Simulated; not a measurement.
A set of 12 reactions (substitution), with CCSD(T)/CBS values in kJ/mol:

```
                                                                                 reaction     ΔE
                                                          `CBCS` + CH₃NH₂ → `CNCS` + `BC`   91.1
                                          `O=C(O)CS` + `O[SiH2]O` → `O[SiH2]OCS` + `O=CO`   60.8
                                  `CC(=O)OBF` + `CCC(C)(C)O` → `CCC(C)(C)OC(C)=O` + `OBF`  -41.4
                                        `CC(C)[Si]O` + `CCB(O)O` → `CCB(O)OC` + `CC[Si]O`   51.1
                             `C=COC(C)=O` + `[NH2][Sn][OH]` → `C[O][Sn][NH2]` + `C=COC=O`   97.1
                `B[CH2][SnH2][CH3]` + `N[Si](O)(F)Cl` → `CO[Si](N)(F)Cl` + `B[CH2][SnH3]`   88.8
                         `C[O][Y]([CH3])[F]` + `NC(N)O` → `COC(N)N` + `[CH3][Y]([OH])[F]`  -14.6
                      `CO[SiH](Cl)SC` + `[SiH3]O[Si]S` → `CS[Si]O[SiH3]` + `CO[SiH](S)Cl`   -0.5
               `CC(F)F` + `[NH2][W](=[O])([OH])=[S]` → `C[O][W]([NH2])(=[O])=[S]` + `FCF`   72.0
                                    `OCO[SiH2]O` + `C[SiH2]O` → `C[SiH2]OCO` + `O[SiH2]O`   -1.1
                                              `FC[SiH2]CI` + `CCN` → `CCNCF` + `[SiH3]CI`    3.6
`C[O][Ti]([Cl])([Cl])[Cl]` + `C[S][Mg][SH]` → `C[S][Mg][S]C` + `[OH][Ti]([Cl])([Cl])[Cl]`    3.5
```

Calculated with an electronic-structure code (gas phase, PBE0-D4/def2-TZVP geometries, no zero-point term in ΔE). CCSD(T)/CBS adds triple-zeta CCSD(T) − MP2 to the extrapolated MP2 energy (def2 sets, frozen cores). This one scheme is used for every species. Functionals use def2-TZVPP. B3LYP here is the variant with VWN-RPA as its local correlation; programs differ in this. def2 core potentials past Kr. For I, Mg, Sn, Ti, W, Y outer-core shells are correlated without core-valence functions, which leaves a few kJ/mol of doubt a bond. Scalar relativity is left out up to krypton. One conformer a species, not always the lowest. Close contacts that the SMILES don't draw, and that count in the energies: S···B 2.15 Å in `CBCS`.

**Question.** Give the mean, mean absolute and largest difference (level minus CCSD(T)/CBS, kJ/mol) for: PBE0-D4, B3LYP-D4, ωB97X-V, ωB97M-V, PBE, r2SCAN, PBE0, HF/def2-TZVPP, SCS-MP2/def2-TZVPP, CCSD(T)/def2-TZVPP, HF/def2-QZVPP, HF/CBS(def2), MP2/CBS(def2), CCSD/CBS(def2). (Estimate.)

**Answer.** The calculation gave: 
```csv
level,mean,mean absolute,largest
PBE0-D4,-0.8,2.6,-10.1
B3LYP-D4,-4.3,5.5,-16.1
ωB97X-V,-3.3,3.9,-15.9
ωB97M-V,-1.4,2.2,-10.8
PBE,-0.9,4.2,-9.4
r2SCAN,-0.5,3.3,-8.9
PBE0,-0.1,3.3,-9.8
HF/def2-TZVPP,-5.5,10.5,-37.0
SCS-MP2/def2-TZVPP,-1.5,2.9,-7.2
CCSD(T)/def2-TZVPP,-1.2,2.4,6.5
HF/def2-QZVPP,-5.5,10.8,-37.8
HF/CBS(def2),-5.5,10.8,-37.9
MP2/CBS(def2),2.2,3.2,9.8
CCSD/CBS(def2),-0.1,1.7,-5.8
```

The largest T1 diagnostic in the set is 0.024, for `[OH][Ti]([Cl])([Cl])[Cl]` (customary mark 0.02).

CCSD(T)/CBS is a level of theory with its own doubt, and the functionals carry their triple-zeta basis error, so these figures describe this set and don't rank the functionals.

Wall-clock times of runs on species here (5 to 23 atoms): PBE0-D4/def2-TZVPP single point (47 runs), 0.45 to 23 s each on 2 to 8 threads, plus one NVIDIA H100 GPU for 5 of the runs; wB97X-V/def2-TZVPP single point (47 runs), 1.4 to 25 s each on 2 to 8 threads, plus one NVIDIA H100 GPU for 5 of the runs; wB97M-V/def2-TZVPP single point (47 runs), 1.6 to 29 s each on 2 to 8 threads, plus one NVIDIA H100 GPU for 5 of the runs; CCSD(T)/def2-QZVPP single point (7 runs), 6.5 s to 8 min each on 2 threads, plus one NVIDIA H100 GPU for 4 of the runs; PBE0-D4/def2-TZVP relaxation (47 runs), 2.4 s to 2.2 min each on 2 to 8 threads, plus one NVIDIA H100 GPU for 7 of the runs; PBE0-D4/def2-TZVP vibrational analysis (36 runs), 7 s to 4.5 min each on 2 to 8 threads, plus one NVIDIA H100 GPU for 2 of the runs. They ran on various AMD EPYC, Arm Neoverse and Intel Xeon processors (where recorded). Some hosts and some GPUs were shared with other jobs. The program was a development build.
